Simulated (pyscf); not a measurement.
## Insertion: `[F][Ga]` [singlet] + `[OH][SiH3]` → `[OH][Ga]([F])[SiH3]`

Gas phase, singlet surface, charge 0. Bonds broken: O3–Si4. Bonds formed: Ga1–O3, Ga1–Si4. Structures and frequencies: ωB97X-D3(BJ)/def2-SVP in PySCF. MP2 and CC: frozen core, UHF for open shells. ΔMP2 is the change of the MP2 total energy from the triple- to the quadruple-zeta basis.

Transition state (Å):

```xyz
8

Ga    -0.1965     0.0376     0.9081
F     -0.3705    -0.5142     2.5624
O     -1.4812    -0.7076    -0.2950
Si    -0.3937     0.5271    -1.4883
H     -2.2662    -1.2420    -0.4814
H     -1.6408     1.2150    -1.9290
H      0.6652     1.5700    -1.7296
H      0.0333    -0.6071    -2.3537
```

One imaginary mode, 213i cm⁻¹; descent along it reached the two sides named, in the forms told below.

```json
[
 {"bond": "O3–Si4", "change": "breaks", "reactant side (Å)": "1.679", "saddle": "2.032", "product side": "3.7"},
 {"bond": "Ga1–O3", "change": "forms", "reactant side (Å)": "2.430", "saddle": "1.911", "product side": "1.777"},
 {"bond": "Ga1–Si4", "change": "forms", "reactant side (Å)": "4.0", "saddle": "2.454", "product side": "2.368"}
]
```

Electronic energies relative to the separated reactants (eV):

```json
[
 {"level": "ωB97X-D3(BJ)/def2-TZVP", "barrier": "1.11", "reaction energy": "-0.14", "reverse barrier": "1.25"},
 {"level": "PBE/def2-TZVP", "barrier": "1.09", "reaction energy": "+0.10", "reverse barrier": "1.00"},
 {"level": "r²SCAN/def2-TZVP", "barrier": "1.07", "reaction energy": "-0.04", "reverse barrier": "1.11"},
 {"level": "B3LYP-D3(BJ)/def2-TZVP", "barrier": "1.39", "reaction energy": "+0.29", "reverse barrier": "1.09"},
 {"level": "PBE0-D3(BJ)/def2-TZVP", "barrier": "1.13", "reaction energy": "0.00", "reverse barrier": "1.13"},
 {"level": "M06-2X/def2-TZVP", "barrier": "1.25", "reaction energy": "+0.10", "reverse barrier": "1.15"},
 {"level": "ωB97M-D3(BJ)/def2-TZVP", "barrier": "1.39", "reaction energy": "+0.29", "reverse barrier": "1.10"},
 {"level": "HF/def2-TZVP", "barrier": "1.98", "reaction energy": "+0.40", "reverse barrier": "1.58"},
 {"level": "MP2/def2-QZVPP", "barrier": "1.23", "reaction energy": "+0.03", "reverse barrier": "1.20"},
 {"level": "CCSD/def2-TZVPP", "barrier": "1.39", "reaction energy": "+0.06", "reverse barrier": "1.33"},
 {"level": "CCSD(T)/def2-TZVPP", "barrier": "1.27", "reaction energy": "+0.01", "reverse barrier": "1.26"},
 {"level": "CCSD(T)/def2-TZVPP + ΔMP2(QZVPP)", "barrier": "1.31", "reaction energy": "+0.09", "reverse barrier": "1.22"}
]
```

With CCSD(T)/def2-TZVPP + ΔMP2(QZVPP) energies and thermal terms (ideal gas, 1 atm, RRHO with modes under 100 cm⁻¹ raised to 100, one conformer, R ln 2 for chiral ones without a mode under 150 cm⁻¹), in eV:

```
T (K)   ΔH‡   ΔG‡     ΔH     ΔG
-----  ----  ----  -----  -----
298    1.30  1.74  +0.10  +0.52
600    1.32  2.19  +0.15  +0.92
900    1.33  2.62  +0.19  +1.29
1200   1.35  3.04  +0.23  +1.65
```

On the reactant side the descent ends in a bound adduct, 0.44 eV under the separated species and 1.55 eV under the saddle at ωB97X-D3(BJ)/def2-TZVP. HO–Ga(F)–SiH₃ lies 0.77 eV over its isomer F–GaH–O–SiH₃ (electronic energy, ωB97M-D3(BJ)/def2-TZVP). The structure used for HO–Ga(F)–SiH₃ keeps a small imaginary mode (28i cm⁻¹), so it is not quite a minimum, and its ΔG is less certain. One saddle was located; it need not be the lowest between these sides. The CCSD(T) − MP2 part came from the unnamed code, without density fitting, on the same reference. The frozen core leaves the outer d or s,p core shells of the metals and heavy elements correlated in the MP2 and CC values, and def2-TZVPP describes them poorly, which can shift differences by a few kcal/mol. Elements up to Kr have no core potential and no relativistic terms here.
